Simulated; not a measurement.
An input meant for ZnO₂⁻ (charge -1, doublet; with a point charge).

```yaml
crystal:
  periodic: [false, false, false]
  atoms:
    - {symbol: Zn, position_ang: [-0.000089, -0.000023, -0.000038]}
    - {symbol: O, position_ang: [-0.017351, 1.371890, -1.069506]}
    - {symbol: O, position_ang: [0.017440, -1.371866, 1.069544]}
basis:
  gaussian: {orbitals: def2-TZVPP, point_charges: [{charge: 2.00, position_ang: [3.354, -0.264, -0.514]}]}
total_charge: -1
magnetization: {spin_polarized: true, initial_magnetization: 1}
hamiltonian: {xc: {name: HF}}
correlation: {method: mp2, frozen_orbitals: {Zn: 0}}
scf: {omitted_lower_state_checks: [starts]}
```

```sh
$ dft run in.yaml --threads 4 --pin off --events-out ev --progress --plain --max-ram 3916MiB
```

Output, abridged:

```
Functional definition: HF
Error: "frozen_orbitals" has no count for O
```

In this input frozen orbitals are typed for one element alone, and the program wants a count for each (the count typed has to fit that element's core, too). The input was rejected before any iteration.

Run time: the calculation behind this (3 atoms in its input) lasted 0.05 s of wall time on 4 threads of Arm Neoverse V2. The host was shared with other jobs. The program was a development build.
